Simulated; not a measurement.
Question: Species: Lv I. Configuration: [Rn] 5f14 6d10 7s2 7p4 (a chosen configuration; the ground configuration is not known). All-electron calculation, scalar-relativistic Kohn-Sham, r2SCAN, spin-polarised, spherical densities, finite nucleus; open shells are filled with parallel spins first (spin-orbit coupling, left out, can overturn this in heavy ions); meta-GGA in the generalised Kohn-Sham scheme; Fermi nuclear charge, rms radius 6.12 fm (estimated from 0.836 A^(1/3) + 0.57 fm). Program: a radial shooting solver on a logarithmic mesh with Libxc functionals. Some entries of the table are withheld. Estimate them.

| orbital | occ. | eigenvalue (hartree) | <r> (bohr) | <r^2> (bohr^2) |
|---|---|---|---|---|
| 1s up | 1 | -7798.367 | 0.009131 | 0.0001233 |
| 1s down | 1 | -7798.366 | 0.009131 | 0.0001233 |
| 2s up | 1 | -1619.031 | 0.03841 | 0.001783 |
| 2s down | 1 | -1619.031 | 0.03841 | 0.001783 |
| 2p up | 3 | -1182.498 | 0.03966 | 0.001944 |
| 2p down | 3 | -1182.497 | 0.03966 | 0.001944 |
| 3s up | 1 | -438.8624 | 0.1008 | 0.01171 |
| 3s down | 1 | -438.8620 | 0.1008 | 0.01171 |
| 3p up | 3 | -322.8105 | 0.1118 | 0.01455 |
| 3p down | 3 | -322.8102 | 0.1118 | 0.01455 |
| 3d up | 5 | -257.5220 | 0.1037 | 0.01255 |
| 3d down | 5 | -257.5216 | 0.1037 | 0.01255 |
| 4s up | 1 | -128.3411 | 0.2150 | 0.05222 |
| 4s down | 1 | -128.3404 | 0.2150 | 0.05222 |
| 4p up | 3 | -90.80992 | 0.2444 | 0.06784 |
| 4p down | 3 | -90.80932 | 0.2444 | 0.06784 |
| 4d up | 5 | -65.91695 | 0.2529 | 0.07345 |
| 4d down | 5 | -65.91629 | 0.2529 | 0.07345 |
| 4f up | 7 | -43.54951 | 0.2393 | 0.06586 |
| 4f down | 7 | -43.54886 | 0.2393 | 0.06586 |
| 5s up | 1 | -34.80062 | 0.4230 | 0.2000 |
| 5s down | 1 | -34.79874 | 0.4230 | 0.2000 |
| 5p up | 3 | -22.28501 | 0.4932 | 0.2727 |
| 5p down | 3 | -22.28363 | 0.4932 | 0.2727 |
| 5d up | 5 | -13.06521 | 0.5530 | 0.3459 |
| 5d down | 5 | -13.06365 | 0.5530 | 0.3458 |
| 6s up | 1 | -7.10785 | 0.8441 | 0.7932 |
| 6s down | 1 | -7.10350 | 0.8443 | 0.7937 |
| 5f up | 7 | -4.69190 | 0.6400 | 0.4732 |
| 5f down | 7 | -4.68969 | 0.6399 | 0.4731 |
| 6p up | 3 | -3.54245 | 1.053 | 1.238 |
| 6p down | 3 | -3.54099 | 1.053 | 1.238 |
| 6d up | 5 | -0.99943 | (1) | 2.275 |
| 6d down | 5 | -0.99251 | (2) | 2.226 |
| 7s up | 1 | (3) | 1.984 | 4.423 |
| 7s down | 1 | (4) | 1.941 | 4.230 |
| 7p up | 3 | -0.22140 | 2.990 | 10.19 |
| 7p down | 1 | -0.15966 | 3.097 | 11.09 |

Answer: 
(1) 6d up <r> (bohr): 1.412
(2) 6d down <r> (bohr): 1.399
(3) 7s up eigenvalue (hartree): -0.82939
(4) 7s down eigenvalue (hartree): -0.79069

Time and hardware: the run behind this needed 0.83 s (wall time) on one thread (processor not recorded).
